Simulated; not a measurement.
A set of 12 reactions (ligand exchange), with CCSD(T)/CBS values in kJ/mol:

| reaction | ΔE |
| --- | --- |
| `BOC(=C)[SiH3]` + `[OH][Sc]([Cl])[Cl]` → `[SiH3][O][Sc]([Cl])[Cl]` + `BOC=C` | -118.4 |
| `C#[C][Hf]([F])([F])[F]` + `CNC` → `C[N](C)[Hf]([F])([F])[F]` + `C#C` | -38.5 |
| `F[SiH2][GeH]([F])[Cl]` + `C=N` → `C=[N][GeH]([F])[Cl]` + `F[SiH3]` | -16.8 |
| `CC(C)(C)[O][AlH2]` + CH₃NH₂ → `C[NH][AlH2]` + `CC(C)(C)O` | 38.8 |
| `C[O][Ga]([CH3])[SH]` + HCl → `C[O][Ga]([CH3])[Cl]` + H₂S | -27.2 |
| `BC[SiH](N)Cl` + `N=C(N)F` → `BNC(=N)F` + `C[SiH](N)Cl` | -108.5 |
| `F[SiH]([AlH2])S` + H–F → `F[SiH](F)[AlH2]` + H₂S | -70.5 |
| `C[CH2][Sn][CH2]C` + HBr → `C[CH2][Sn][Br]` + `CC` | -194.1 |
| `[F][Mg][F]` + CH₃OH → `C[O][Mg][F]` + H–F | 56.1 |
| `C[O][SnH]([CH3])[NH2]` + HCl → `[CH3][SnH]([NH2])[Cl]` + CH₃OH | -72.1 |
| `CO[SiH](S)Cl` + HCl → `S[SiH](Cl)Cl` + CH₃OH | 10.7 |
| `[CH3][In]([SiH3])[Cl]` + `CCO` → `CC[O][In]([CH3])[Cl]` + SiH₄ | -7.2 |

Calculated with an electronic-structure code (gas phase, PBE0-D4/def2-TZVP geometries, no zero-point term in ΔE). CBS: MP2 limit from def2 TZ/QZ plus the TZ coupled-cluster correction, frozen cores. This one scheme is used for every species. Functionals use def2-TZVPP. B3LYP here is the variant with VWN-RPA as its local correlation; programs differ in this. def2 core potentials past Kr. For Br, Ga, Ge, Hf, In, Mg, Sc, Sn outer-core shells are correlated without core-valence functions, which leaves a few kJ/mol of doubt a bond. Scalar relativity is left out up to krypton. One conformer a species, not always the lowest. Close contacts that the SMILES don't draw, and that count in the energies: S···Al 2.53 Å in `F[SiH]([AlH2])S`.

Q: Give the mean, mean absolute and largest difference (level minus CCSD(T)/CBS, kJ/mol) for: PBE0-D4, B3LYP-D4, ωB97X-V, PBE, PBE0, B3LYP, HF/def2-TZVPP, SCS-MP2/def2-TZVPP, CCSD/def2-TZVPP, CCSD(T)/def2-TZVPP, HF/def2-QZVPP, MP2/def2-QZVPP, HF/CBS(def2), MP2/CBS(def2). (Estimate.)

A: The calculation gave: 
```json
{"level": "PBE0-D4", "mean": "4.1", "mean absolute": "7.8", "largest": "19.6"}
{"level": "B3LYP-D4", "mean": "0.2", "mean absolute": "3.3", "largest": "-7.9"}
{"level": "ωB97X-V", "mean": "0.5", "mean absolute": "3.3", "largest": "6.7"}
{"level": "PBE", "mean": "4.6", "mean absolute": "9.4", "largest": "18.5"}
{"level": "PBE0", "mean": "2.8", "mean absolute": "8.7", "largest": "22.9"}
{"level": "B3LYP", "mean": "-2.0", "mean absolute": "7.3", "largest": "-16.6"}
{"level": "HF/def2-TZVPP", "mean": "-9.5", "mean absolute": "16.0", "largest": "-49.6"}
{"level": "SCS-MP2/def2-TZVPP", "mean": "-1.9", "mean absolute": "3.9", "largest": "-11.2"}
{"level": "CCSD/def2-TZVPP", "mean": "-0.1", "mean absolute": "3.5", "largest": "-11.8"}
{"level": "CCSD(T)/def2-TZVPP", "mean": "1.1", "mean absolute": "2.6", "largest": "9.7"}
{"level": "HF/def2-QZVPP", "mean": "-9.8", "mean absolute": "16.7", "largest": "-52.7"}
{"level": "MP2/def2-QZVPP", "mean": "-1.0", "mean absolute": "2.2", "largest": "-9.7"}
{"level": "HF/CBS(def2)", "mean": "-9.9", "mean absolute": "16.8", "largest": "-53.1"}
{"level": "MP2/CBS(def2)", "mean": "-1.4", "mean absolute": "3.1", "largest": "-8.0"}
```

The largest T1 diagnostic in the set is 0.016, for `C#[C][Hf]([F])([F])[F]` (customary mark 0.02).

CCSD(T)/CBS is a level of theory with its own doubt, and the functionals carry their triple-zeta basis error, so these figures describe this set and don't rank the functionals.

Wall-clock times of runs on species here (2 to 17 atoms): PBE0-D4/def2-TZVPP single point (42 runs), 0.15 to 18 s each on 2 to 4 threads, plus one NVIDIA H100 GPU for 6 of the runs; B3LYP-D4/def2-TZVPP single point (42 runs), 0.25 to 19 s each on 2 to 4 threads, plus one NVIDIA H100 GPU for 6 of the runs; CCSD(T)/def2-QZVPP single point (12 runs), 0.75 s to 5.4 min each on 2 threads, plus one NVIDIA H100 GPU for one of the runs; MP2/def2-QZVPP single point (30 runs), 3.2 to 50 s each on 2 to 4 threads, plus one NVIDIA H100 GPU for 6 of the runs; CCSD(T)/def2-TZVPP single point (42 runs), 0.25 s to 17 min each on 2 to 4 threads, plus one NVIDIA H100 GPU for 8 of the runs; PBE0-D4/def2-TZVP vibrational analysis (34 runs), 1.2 s to 3.4 min each on 2 to 4 threads, plus one NVIDIA H100 GPU for 4 of the runs. They ran on various AMD EPYC, Arm Neoverse and Intel Xeon processors (where recorded). Some hosts and some GPUs were shared, and the program was a development build.
